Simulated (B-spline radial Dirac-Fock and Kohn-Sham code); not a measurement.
Ionisation of each subshell: Ac⁷⁵⁺

System: actinium as Ac⁷⁵⁺, configuration [Ne] 3s2 3p2; nuclear rms radius 5.6697 fm (A = 227).

The run's input, task.json:

```json
{"items": [{
  "Z": 89,
  "q": 75,
  "cfg": [[1, 0, 2], [2, 0, 2], [2, 1, 6], [3, 0, 2], [3, 1, 2]],
  "A": 227,
  "rrms": 5.6697,
  "do": ["binding"]
}]}
```

Launch: `python xray_run.py task.json out`

Level of theory: Dirac-Fock (average of configuration) total-energy differences with a finite nucleus, the Breit interaction including its frequency dependence, and self-energy and vacuum-polarisation corrections; an atomic code on a B-spline grid. Correlation and solid-state effects are left out. Energies are counted from the vacuum level.

All terms are in eV, carry their sign (relaxation lowers the binding energy) and add up to the binding energy; ⟨r⟩ is the mean radius of the orbital in the initial state.

```tsv
subshell	−ε (Koopmans)	relaxation	Breit	self-energy	vacuum polarisation	binding energy	⟨r⟩ (bohr)
1s	114544.7	-33.26	-419.13	-299.65	71.31	113864.0	0.014
2s	26688.0	-5.81	-50.31	-49.30	11.19	26593.7	0.059
2p1/2	25998.5	-8.86	-83.01	-4.03	1.19	25903.8	0.048
2p3/2	22662.9	-6.10	-43.43	-4.92	-0.30	22608.1	0.057
3s	10746.8	-0.57	-12.64	-13.47	3.01	10723.1	0.144
3p	9920.5	-0.58	-13.76	-1.71	0.08	9904.6	0.148
```

For the deepest level, K (1s), the Breit terms make up -0.368 % of the binding energy, QED -0.201 % and orbital relaxation -0.029 %.

Spin-orbit splittings: 2p 3295.7 eV.

Going to the tabulated ground configuration of the next ion removes an electron from M2,3 (3p), computed at 9904.6 eV. NIST lists 10480 ± 100 eV as the ionisation energy of this species (theoretical), +575.44 eV from the computed value. Where a p, d or f shell is open in either ion the computed value averages over both j values and all terms, while the table refers to the lowest levels; that difference holds spin-orbit splitting (largest in heavy or highly charged ions), term energies where several electrons share open shells, and correlation, and it can reach 10 % or more.
